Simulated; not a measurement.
Reactions of AlFH6N2Si (`[NH2][Al]([F])[NH][SiH3]`).

Program: an electronic-structure code. Geometries: PBE0-D4/def2-TZVP. ΔE: electronic, gas phase. CCSD(T)/CBS adds triple-zeta CCSD(T) − MP2 to the extrapolated MP2 energy (def2 sets, frozen cores). This one scheme is used for every species, atoms too. Functionals use def2-TZVPP. B3LYP here is the variant with VWN-RPA as its local correlation; programs differ in this. Open shells (•) are unrestricted, without spin–orbit coupling. Spin–orbit coupling would lower the free atoms: a little for Al, F, Si. def2 core potentials past Kr. Bonds to Sc, Te are less sure, by a few kJ/mol each and by 10 to 20 or more in all where they break to atoms, as the def2 sets lack core-valence functions. Scalar relativity is left out up to krypton. One conformer a species, not always the lowest.

```json
{"reaction": "`[NH2][Al]([F])[NH][SiH3]` + `N=CCF` → `FC/C=N\\[SiH3]` + `[NH2][Al]([NH2])[F]`", "ωB97X-V (eV)": "0.33", "r2SCAN-D4 (eV)": "0.31", "B3LYP-D4 (eV)": "0.29"}
{"reaction": "`[NH2][Al]([F])[NH][SiH3]` + H₂O → `[NH2][Al]([OH])[F]` + `N[SiH3]`", "ωB97X-V (eV)": "-0.32", "r2SCAN-D4 (eV)": "-0.32", "B3LYP-D4 (eV)": "-0.32"}
{"reaction": "`[NH2][Al]([F])[NH][SiH3]` + `O[SiH3]` → `[NH2][Al]([F])[O][SiH3]` + `N[SiH3]`", "ωB97X-V (eV)": "-0.60", "r2SCAN-D4 (eV)": "-0.60", "B3LYP-D4 (eV)": "-0.62"}
{"reaction": "`[NH2][Al]([F])[NH][SiH3]` + CH₄ → `[CH3][Al]([F])[NH][SiH3]` + NH₃", "ωB97X-V (eV)": "0.91", "r2SCAN-D4 (eV)": "0.92", "B3LYP-D4 (eV)": "0.93"}
{"reaction": "`[NH2][Al]([F])[NH][SiH3]` + NH₃ → `[NH2][Al]([NH2])[F]` + `N[SiH3]`", "ωB97X-V (eV)": "0.15", "r2SCAN-D4 (eV)": "0.16", "B3LYP-D4 (eV)": "0.15"}
{"reaction": "`[NH2][Al]([F])[NH][SiH3]` → `[NH2][Al]([NH2])[F]` + `[SiH2]`", "ωB97X-V (eV)": "3.13", "r2SCAN-D4 (eV)": "3.23", "B3LYP-D4 (eV)": "2.98"}
{"reaction": "`[NH2][Al]([F])[NH][SiH3]` + `BN` → `BN[SiH3]` + `[NH2][Al]([NH2])[F]`", "ωB97X-V (eV)": "0.21", "r2SCAN-D4 (eV)": "0.23", "B3LYP-D4 (eV)": "0.21"}
{"reaction": "`[NH2][Al]([F])[NH][SiH3]` + `[NH2][Sc]([OH])[O][SiH3]` → `[NH2][Sc]([O][SiH3])[O][SiH3]` + `[NH2][Al]([NH2])[F]`", "ωB97X-V (eV)": "-0.55", "r2SCAN-D4 (eV)": "-0.56", "B3LYP-D4 (eV)": "-0.57"}
{"reaction": "`[NH2][Al]([F])[NH][SiH3]` + H₂Te → `[NH2][Al]([F])[TeH]` + `N[SiH3]`", "ωB97X-V (eV)": "-0.11", "r2SCAN-D4 (eV)": "-0.13", "B3LYP-D4 (eV)": "-0.08"}
{"reaction": "`[NH2][Al]([F])[NH][SiH3]` → Al• + F• + 6 H• + 2 N• + Si•", "ωB97X-V (eV)": "40.17", "r2SCAN-D4 (eV)": "39.76", "B3LYP-D4 (eV)": "39.97"}
```

Question: Give the CCSD(T)/CBS values in the same order. (Estimate.)

Answer: The calculation gave: 0.34, -0.28, -0.59, 0.92, 0.17, 3.04, 0.20, -0.58, -0.15, 40.11 eV.

Largest T1 diagnostic: 0.018, for Al•.

Wall-clock times of runs on species here (3 to 14 atoms): PBE0-D4/def2-TZVPP single point (19 runs), 0.2 to 6.5 s each on 2 to 4 threads, plus one NVIDIA H100 GPU for 2 of the runs; r2SCAN-D4/def2-TZVPP single point (19 runs), 0.45 to 12 s each on 2 to 4 threads, plus one NVIDIA H100 GPU for 2 of the runs; CCSD(T)/def2-TZVPP single point (19 runs), 0.3 s to 2.4 min each on 2 to 4 threads, plus one NVIDIA H100 GPU for 3 of the runs; PBE0-D4/def2-TZVP vibrational analysis (16 runs), 0.8 s to 2.7 min each on 2 to 4 threads, plus one NVIDIA H100 GPU for 2 of the runs. They ran on various AMD EPYC and Arm Neoverse processors (where recorded). Some hosts and some GPUs were shared, and the program was a development build.
